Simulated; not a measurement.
CH26Sn15, a nanocrystal cut from the lattice of tin (1 of the caps CH3). Charge 0, multiplicity 1. Geometry PBE-D4/def2-SVP; atoms count from 1.

Cartesian coordinates in Å:
```
Sn 1.2865 -3.8973 3.2120
Sn -4.0313 2.7340 -0.5325
Sn -1.3743 -0.5575 1.3170
Sn 0.5050 -3.8404 -1.3138
Sn -2.1669 -0.5266 -3.1997
Sn 2.0367 0.4774 -1.6475
Sn 4.7034 -2.8314 0.2484
Sn -0.6488 3.7829 -3.5408
Sn 0.3863 -1.2387 3.4087
Sn 2.4136 -4.4117 0.6830
Sn -2.2346 2.1172 1.5450
Sn -2.9202 2.1882 -3.0627
Sn 4.0749 -0.0889 0.2137
Sn 1.4197 3.2260 -1.7156
Sn -0.2499 -1.1191 -1.2100
C -3.1168 2.4629 3.5156
H 2.4318 -4.2551 4.4698
H -0.0718 -4.9549 3.4450
H -4.5350 4.3974 -0.4538
H -5.4659 1.7715 -0.3404
H -2.7673 -1.5960 1.4754
H -0.9006 -4.8419 -1.1008
H 1.1539 -4.2075 -2.8849
H -3.5579 -1.5488 -2.9886
H -1.5086 -0.8865 -4.7686
H 2.6456 0.0447 -3.2234
H 5.9087 -3.1681 1.4549
H 5.3915 -3.2547 -1.2893
H -1.0668 5.4695 -3.4861
H -0.0608 3.4591 -5.1430
H -0.4016 -0.9894 4.9405
H 1.7500 -0.1654 3.3705
H 2.8652 -6.0946 0.5972
H -2.3824 2.1838 4.2960
H -3.3778 3.5344 3.6193
H -4.0290 1.8474 3.6302
H -0.8347 3.1394 1.3932
H -4.1075 2.5250 -4.2958
H 3.5521 0.4073 1.7919
H 5.4923 0.8436 -0.1665
H 0.9478 3.7352 -0.1257
H 2.8454 4.1278 -2.1376
```

In the def2 sets Sn takes a core potential; there is no spin–orbit coupling. Single mean-field runs in def2-SVP are fitted with def2-universal-jkfit.

Estimate the Mulliken populations of the heavy atoms from the PBE0/def2-SVP orbitals of the program.


```tsv
atom	charge (e)
Sn1	0.15
Sn2	0.13
Sn3	0.02
Sn4	0.18
Sn5	0.18
Sn6	0.03
Sn7	0.14
Sn8	0.14
Sn9	0.12
Sn10	0.00
Sn11	0.24
Sn12	0.00
Sn13	0.13
Sn14	0.13
Sn15	-0.18
C16	-0.36
```
Mulliken values depend strongly on the basis.

And the Mayer bond orders between heavy atoms (over 0.3)?

Sn1–Sn9 0.88 (2.81 Å); Sn1–Sn10 0.87 (2.82 Å); Sn2–Sn11 0.87 (2.82 Å); Sn2–Sn12 0.87 (2.82 Å); Sn3–Sn9 0.87 (2.82 Å); Sn3–Sn11 0.86 (2.82 Å); Sn3–Sn15 0.86 (2.82 Å); Sn4–Sn10 0.86 (2.82 Å); Sn4–Sn15 0.86 (2.83 Å); Sn5–Sn12 0.86 (2.82 Å); Sn5–Sn15 0.86 (2.83 Å); Sn6–Sn13 0.86 (2.82 Å); Sn6–Sn14 0.86 (2.82 Å); Sn6–Sn15 0.86 (2.82 Å); Sn7–Sn10 0.87 (2.82 Å); Sn7–Sn13 0.88 (2.81 Å); Sn8–Sn12 0.87 (2.82 Å); Sn8–Sn14 0.88 (2.81 Å); Sn11–C16 0.97 (2.19 Å).
